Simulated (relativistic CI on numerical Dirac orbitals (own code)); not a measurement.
Radial Dirac CI calculation of Zn2+.

Command:

```sh
python run_levels.py task.json out
```

Input:

```
atom Zn  Z=30  charge=2  electrons=28
nucleus A=64  rms_radius_fm=5.1068
hamiltonian dirac-coulomb  breit=on  qed=on  c_scale=1
orbitals kli  potential=per-configuration
slater_scale 1
correlation none
mixing on
grid step=0.04 r_max=34.3
scf mixing=0.4 start=green max_iterations=150 tolerance=1e-05 node_fill=0.05
configurations
  [Ar] 3d10
end
```

Output:

```
SCF 1: [Ar] 3d10
 iter      energy (Ha)   residual   last orbital (Ha)
    1     -1779.150728   2.17e+00     -4.65884
    2     -1792.871933   5.54e-01     -2.21315
    3     -1793.552327   1.15e-01     -1.50526
    4     -1793.613469   1.79e-01     -1.68302
    5     -1793.691749   2.05e-02     -1.51738
    6     -1793.692015   1.88e-03     -1.50048
    7     -1793.691821   1.76e-03     -1.49668
    8     -1793.691945   1.20e-04     -1.49846
    9     -1793.691942   7.00e-05     -1.49841
   10     -1793.691938   6.62e-07     -1.49834
orbital energies (Ha): 2s -43.5582  2p1/2 -38.4738  2p3/2 -37.5983  3s -5.9100  3p1/2 -4.2958  3p3/2 -4.1855  3d3/2 -1.5116  3d5/2 -1.4983
configuration averages (Ha): Dirac-Coulomb, Breit, QED
  3d10                         -1793.691938    0.760191    0.511086
levels: no., configuration, term, J, E (cm-1), weight
   1 3d10                   1S   0                0.0  1.00
lowest total energy -1792.420661 Ha
end: converged
```

Against the reference input this run has: nuclear radius 5.1068 fm, grid step 0.04, SCF tolerance 1e-05. The reference run ends at -1792.426511 Ha with Breit and QED terms. With a changed speed of light or nuclear radius the levels are not those of the real ion, and the QED model is not rescaled.
